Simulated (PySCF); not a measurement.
PySCF input:

```python
from pyscf import gto, scf, dft

mol = gto.M(
    atom='''
    B     0.06491544   -0.21498043    0.25707852
    F     1.22275782   -0.93661742    0.43030786
    F    -0.78669751   -0.50748319    1.29658072
    S    -0.26557000    0.87948797   -1.05171187
    ''',
    basis='def2-tzvpd',
    charge=-1,
    spin=0,
    verbose=4,
)

mf = dft.RKS(mol, xc='bp86').density_fit(auxbasis='def2-universal-jkfit')
mf.grids.level = 3
mf.conv_tol = 1e-9
mf.max_cycle = 100
mf.max_memory = 1500
mf.kernel()
if not mf.converged:
    mf = mf.newton()
    mf.kernel(mf.make_rdm1())
mf.analyze()
```

Which total energy does the run end on?

-623.09329 Eh (BP86/def2-TZVPD).
